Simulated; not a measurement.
Q: These are the eigenvalues of the occupied orbitals of an atom or ion with whole-number occupations (hartree). All-electron calculation, scalar-relativistic Kohn-Sham, r2SCAN, spin-polarised, spherical densities, finite nucleus; meta-GGA in the generalised Kohn-Sham scheme; Fermi nuclear charge, rms radius of each element as measured or else 0.836 A^(1/3) + 0.57 fm. Program: a radial shooting solver on a logarithmic mesh with Libxc functionals.

1s up: -4738.872
1s down: -4737.531
2s up: -1204.427

Which element is it, and in what charge state? The configuration may be excited. Open shells, if any, are filled with parallel spins first.

A: Z = 92, uranium, charge +89: U89+ in [He] 2s1. The list shows which subshells hold electrons but not how many an open one holds; the 1s level, -4738.9 hartree, gives Z - s = 97.4 by -(Z - s)^2/2, which with screening and relativity narrows Z to a few neighbours, and the depths of the outer levels then fix element, charge and occupations together.

Cost: the run behind this needed 0.04 s (wall time) on one thread (processor not recorded).
